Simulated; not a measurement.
Results of a calculation; reference values are marked as such.
Exchange energies: the exact (Fock) value of the Kohn-Sham orbitals and density-functional approximations, as 100 (|E| - |E exact|)/|E exact|, negative where the magnitude is too small. Species: Bh [Rn] 5f14 6d5 7s2; Ce4+ [Xe]; Tl2+ [Xe] 4f14 5d10 6s1. Level of theory: non-relativistic Kohn-Sham, exchange-only B88, spin-polarised, spherical densities, point nucleus (a radial shooting solver on a logarithmic mesh with Libxc functionals). Every spin shell is full or empty, so the densities are truly spherical. Functionals are evaluated on that one density, not self-consistently.

| functional | Bh | Ce4+ | Tl2+ |
|---|---|---|---|
| exact (hartree) | -553.015 | -198.553 | -351.659 |
| LDA | -3.33 | -4.60 | -3.78 |
| B88 | +0.05 | +0.03 | +0.06 |
| RPBE | -0.24 | -0.25 | -0.22 |
| WC | -0.55 | -0.81 | -0.62 |
| AM05 | -3.18 | -4.30 | -3.58 |
| G96 | +0.47 | +0.37 | +0.47 |
| EV93 | -0.58 | -0.39 | -0.51 |
| r2SCAN | -0.25 | -0.14 | -0.18 |
| MS2 | -0.69 | -0.62 | -0.67 |
| MVS | +0.02 | +0.05 | +0.08 |

Run times: 3 timed runs behind this took 0.3 to 0.51 s of wall time each, on one thread (processor not recorded).
